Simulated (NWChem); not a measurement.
|  | SMILES | formula | geometry optimised at |
|---|---|---|---|
| A | I | HI | PBE0/def2-SVP |
| B | [NH2][Cd][OH] | CdNH3O | PBE0/def2-SVP |
| C | [PbH2] | PbH2, singlet | PBE0/def2-SVP |
| D | [F][Pb][SiH3] | PbSiH3F, singlet | PBE0/def2-SVP |

Rank by vertical ionisation energy (ΔSCF), lowest first, as NWChem gives it at PBE/def2-SVPD; def2 core potentials past Kr. Flexible species stand in one conformer each, which need not be the lowest.

D (8.36 eV), C (8.94 eV), B (9.22 eV), A (10.56 eV)
